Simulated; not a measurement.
Neutral arsenic, 33 electrons, occupied as [Ar] 3d10 4s2 4p3. All-electron calculation, scalar-relativistic Kohn-Sham, LDA (Slater exchange, VWN5 correlation), spin-polarised, spherical densities, point nucleus; open shells are filled with parallel spins first. Program: a radial shooting solver on a logarithmic mesh with Libxc functionals.

Unscreened Slater integrals over Kohn-Sham orbitals (hartree). They are taken over the spin-up orbitals.

| integral | value |
|---|---|
| F0(4p,4p) | 0.36216 |
| F2(4p,4p) | 0.18481 |
| F0(4p,4s) | 0.40469 |
| G1(4p,4s) | 0.25716 |
| F0(4p,3d) | 0.47992 |
| F2(4p,3d) | 0.088316 |
| G1(4p,3d) | 0.031087 |
| G3(4p,3d) | 0.027170 |
| F0(4p,3p) | 0.48300 |
| F2(4p,3p) | 0.078571 |
| G0(4p,3p) | 0.018487 |
| G2(4p,3p) | 0.021067 |
| F0(4s,4s) | 0.46732 |
| F0(4s,3d) | 0.59968 |
| G2(4s,3d) | 0.054240 |
| F0(4s,3p) | 0.60528 |
| G1(4s,3p) | 0.036666 |
| F0(3d,3d) | 1.3572 |
| F2(3d,3d) | 0.63658 |
| F4(3d,3d) | 0.39777 |
| F0(3d,3p) | 1.4017 |
| F2(3d,3p) | 0.66600 |
| G1(3d,3p) | 0.81324 |
| G3(3d,3p) | 0.49889 |
| F0(3p,3p) | 1.4613 |
| F2(3p,3p) | 0.72991 |

Derived for the open shells (J is the average intra-shell exchange parameter used in DFT+U). 4p: J = F2/5 = 0.03696 hartree.

Cost: the run behind this needed 0.17 s of wall time on one thread of Arm Neoverse V2. The host was shared with other jobs.
